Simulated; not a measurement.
Lv2+, configuration [Hg] 5f14 6p5 6d10 7s2 7p3 (not the ground configuration).

Method: scalar-relativistic Kohn-Sham, PBEsol, spin-polarised, spherical densities, finite nucleus; open shells are filled with parallel spins first (spin-orbit coupling, left out, can overturn this in heavy ions); Fermi nuclear charge, rms radius 6.12 fm (estimated from 0.836 A^(1/3) + 0.57 fm); computed with a radial shooting solver on a logarithmic mesh with Libxc functionals.

Energy parts (Ry):
| part | energy |
|---|---|
| total | -103258.9731 |
| kinetic | 141361.4732 |
| electron-nucleus | -279189.7884 |
| Hartree | 36006.9263 |
| exchange-correlation | -1437.5842 |

Orbitals (lengths in bohr, moments of r in powers of bohr; r(max) is where P^2 peaks):
orbital  occ.  eigenvalue (Ry)       <r>      <r^4>    r(max)      <r^2>
1s up       1        -15578.50  0.009135  4.922e-08  0.004749  0.0001234
1s down     1        -15578.49  0.009135  4.922e-08  0.004749  0.0001234
2s up       1        -3232.099   0.03843  5.828e-06   0.03187   0.001785
2s down     1        -3232.092   0.03843  5.828e-06   0.03187   0.001785
2p up       3        -2362.065   0.03966  7.701e-06   0.03033   0.001944
2p down     3        -2362.056   0.03966  7.701e-06   0.03033   0.001944
3s up       1        -875.8322    0.1009  0.0002098   0.09306    0.01172
3s down     1        -875.8250    0.1009  0.0002098   0.09306    0.01172
3p up       3        -644.9604    0.1118  0.0003327    0.1030    0.01456
3p down     3        -644.9533    0.1118  0.0003327    0.1030    0.01456
3d up       5        -515.2739    0.1037  0.0002726   0.08572    0.01255
3d down     5        -515.2672    0.1037  0.0002726   0.08572    0.01255
4s up       1        -256.6303    0.2151   0.003894    0.2067    0.05228
4s down     1        -256.6207    0.2151   0.003893    0.2067    0.05227
4p up       3        -182.0615    0.2447   0.006670    0.2348    0.06802
4p down     3        -182.0517    0.2447   0.006670    0.2348    0.06802
4d up       5        -132.8242    0.2531   0.008145    0.2379    0.07354
4d down     5        -132.8139    0.2531   0.008144    0.2379    0.07354
4f up       7        -88.50813    0.2393   0.007227    0.1997    0.06584
4f down     7        -88.49833    0.2392   0.007226    0.1997    0.06583
5s up       1        -70.84172    0.4215    0.05459    0.4099     0.1987
5s down     1        -70.82310    0.4215    0.05459    0.4099     0.1987
5p up       3        -45.75280    0.4927     0.1037    0.4750     0.2723
5p down     3        -45.73532    0.4926     0.1037    0.4750     0.2722
5d up       5        -27.54833    0.5529     0.1732    0.5212     0.3457
5d down     5        -27.52642    0.5526     0.1728    0.5212     0.3453
5f up       7        -11.07538    0.6388     0.3555    0.5658     0.4710
5f down     7        -11.04192    0.6381     0.3536    0.5655     0.4698
6s up       1        -15.84847    0.8388     0.8462    0.7990     0.7824
6s down     1        -15.78266    0.8384     0.8452    0.7984     0.7818
6p up       3         -8.67692     1.042      2.073    0.9699      1.210
6p down     2         -8.60434     1.042      2.069    0.9701      1.210
6d up       5         -3.55926     1.366      6.835     1.199      2.113
6d down     5         -3.48077     1.358      6.590     1.199      2.083
7s up       1         -3.04185     1.873      21.72     1.703      3.904
7s down     1         -2.92188     1.851      20.78     1.687      3.814
7p up       3         -1.62660     2.560      77.39     2.293      7.307
7p down     0         -1.45923     2.569      80.35     2.272      7.388

The highest occupied level is 7p up at -22.131 eV. The spin density at the nucleus is -258.5 e/bohr^3 (1s -29.4, 2s 12.2, 3s 9.5, 4s 2.8, 5s 5.8, 6s -67.5, 7s -191.8). Spin moment in Bohr magnetons: 4. Summed over all electrons, <r^2> = 72.73 bohr^2, which gives a Langevin (diamagnetic) susceptibility term of -57.6 x 10^-6 cm^3/mol. The electron density at the nucleus is 5.907e+07 e/bohr^3 (large components only). The density falls to 0.001 e/bohr^3 at r = 4.20 bohr.

Timing: the calculation behind this took 0.35 s on one thread (processor not recorded).
